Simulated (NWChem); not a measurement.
|  | SMILES | formula | geometry optimised at |
|---|---|---|---|
| A | [SiH3]I | SiH3I | PBE0/def2-SVP |
| B | FC[SiH3] | CH5FSi | PBE-D3(BJ)/def2-SVP |
| C | [F][MoH3]([F])[F] | MoH3F3 | PBE0/def2-SVP |
| D | [F][Ta](=[NH])([F])[NH2] | TaN2H3F2 | PBE0/def2-SVP |

Q: Rank by dipole moment, lowest first, as NWChem gives it at B3LYP/def2-SVP; def2 core potentials past Kr. Flexible species stand in one conformer each, which need not be the lowest.

A: C (0.45 D), A (1.24 D), B (1.57 D), D (2.57 D)
